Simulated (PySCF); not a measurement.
Job file and geometry (Å, from GFN2-xTB) of an NMR shielding run on `F[C]1=C[O][GeH2]1`, C$_{2}$H$_{3}$FGeO, PySCF 2.14.0, density-fitted response routines, GIAO PBE0/pcSseg-1 NMR shielding, non-relativistic, gas phase; density fitting, a coarse starting grid and PySCF grid level 2 are the driver's defaults:

```
$ OMP_NUM_THREADS=1 python probes_run.py task.json out

{"job": {"kind": "nmr", "xc": "PBE0", "basis": "pcSseg-1"}, "charge": 0, "multiplicity": 1}
F      1.517082    -0.265423     1.754042
C      0.700730    -0.037593     0.713105
C      0.779349     0.890760    -0.240674
O     -0.275766     0.745249    -1.095044
Ge    -0.940376    -0.721531    -0.108543
H      1.488890     1.679760    -0.432230
H     -0.947355    -1.928384    -1.016985
H     -2.313499    -0.353426     0.401764
```

Task: Write the output of this run.

Result: 
```
coarse grid: 35672 points
cycle   1  E = -2329.0972018499  dE =  1.506e-01  |g| = 1.145e+00  |ddm| = 2.854e+00
cycle   2  E = -2328.6863447575  dE =  4.109e-01  |g| = 1.815e+00  |ddm| = 1.805e+00
cycle   3  E = -2329.2098726874  dE = -5.235e-01  |g| = 4.338e-01  |ddm| = 1.453e+00
cycle   4  E = -2329.2451520594  dE = -3.528e-02  |g| = 1.124e-01  |ddm| = 3.853e-01
cycle   5  E = -2329.2469677840  dE = -1.816e-03  |g| = 4.213e-02  |ddm| = 1.079e-01
cycle   6  E = -2329.2473084109  dE = -3.406e-04  |g| = 1.061e-02  |ddm| = 3.813e-02
cycle   7  E = -2329.2473302352  dE = -2.182e-05  |g| = 1.572e-03  |ddm| = 9.225e-03
cycle   8  E = -2329.2473307577  dE = -5.225e-07  |g| = 5.865e-04  |ddm| = 1.725e-03
final grid: 74384 points
cycle   9  E = -2329.2472938895  dE =  1.409e-08  |g| = 7.932e-04  |ddm| = 1.282e-03
cycle  10  E = -2329.2472937717  dE =  1.178e-07  |g| = 1.099e-03  |ddm| = 1.181e-03
cycle  11  E = -2329.2472940024  dE = -2.307e-07  |g| = 1.392e-04  |ddm| = 7.100e-04
cycle  12  E = -2329.2472940067  dE = -4.368e-09  |g| = 2.836e-05  |ddm| = 1.298e-04
cycle  13  E = -2329.2472940069  dE = -1.291e-10  |g| = 5.055e-06  |ddm| = 2.119e-05
converged SCF energy = -2329.2472940069

GIAO shielding tensors (ppm)
atom      isotropic    diamagn.    paramagn.     s11        s22        s33       span
  0 F      327.738     471.542    -143.804    304.185    331.995    347.034     42.849
  1 C       35.297     252.449    -217.152    -37.356     66.949     76.298    113.654
  2 C       27.511     253.821    -226.310    -49.594     53.930     78.198    127.791
  3 O      273.607     398.746    -125.139    172.852    319.716    328.253    155.401
  4 Ge    1275.549    2756.024   -1480.475   1112.976   1232.835   1480.837    367.861
  5 H       24.449      29.759      -5.310     22.896     23.851     26.599      3.703
  6 H       25.376      27.705      -2.330     19.819     20.788     35.519     15.699
  7 H       25.377      27.710      -2.333     19.819     20.790     35.523     15.704
```

Relativistic effects, spin–orbit coupling among them, are left out; they matter for Ge and for the light atoms bonded to it.

Size and cost of the density-fitted run: 124 basis functions, 31 s wall time on 1 thread of an Intel Xeon, shared host; peak memory 0.56 GiB.
